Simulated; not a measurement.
Results of a calculation; reference values are marked as such.
Neutral fermium inside a hard spherical wall (all orbitals vanish at R), configuration held at [Rn] 5f12 7s2 and not refilled when levels cross. Level of theory: scalar-relativistic Kohn-Sham, LDA (Slater exchange, Perdew-Wang correlation), spin-unpolarised, spherical densities, finite nucleus; Fermi nuclear charge, rms radius 5.89 fm (estimated from 0.836 A^(1/3) + 0.57 fm) (a radial shooting solver on a logarithmic mesh with Libxc functionals). Eigenvalues in eV, with the zero of energy where the potential of the charges vanishes at infinity; a dash marks a level that is unbound or too diffuse for the functional's potential to be trusted. A positive occupied level is held by the wall or, in an anion where self-interaction has pushed it up, behind a barrier. The pressure on the wall is -dE/dV.

| R (bohr) | E (hartree) | kinetic (hartree) | e(6s) | e(6p) | e(5f) | e(7s) | e(7p, empty) | e(6d, empty) | pressure (GPa) |
|---|---|---|---|---|---|---|---|---|---|
| free | -34676.1312 | 42350.850 | -60.087 | -25.162 | -5.170 | -4.246 | -0.893 | -0.684 | 0 |
| 20 | -34676.1312 | 42350.850 | -60.087 | -25.162 | -5.170 | -4.246 | -0.891 | -0.684 | < 0.0001 |
| 12 | -34676.1311 | 42350.853 | -60.071 | -25.146 | -5.154 | -4.233 | -0.775 | -0.645 | 0.00288 |
| 6 | -34676.0502 | 42351.341 | -58.313 | -23.444 | -3.416 | -2.141 | 3.845 | 1.523 | 5.37 |
| 5 | -34675.8992 | 42352.061 | -56.696 | -21.932 | -1.788 | 0.638 | 8.925 | 3.689 | 23.8 |
| 3 | -34672.8162 | 42365.668 | -42.662 | -8.091 | 13.611 | 37.012 | 62.864 | 25.089 | 1460 |
| 2 | -34652.0251 | 42445.244 | 3.899 | 49.458 | 63.417 | 189.22 | 250.10 | 107.21 | 32900 |

Cost: 7 timed runs behind this needed 0.17 to 0.22 s of wall time each (median 0.19 s), on one thread (processor not recorded).
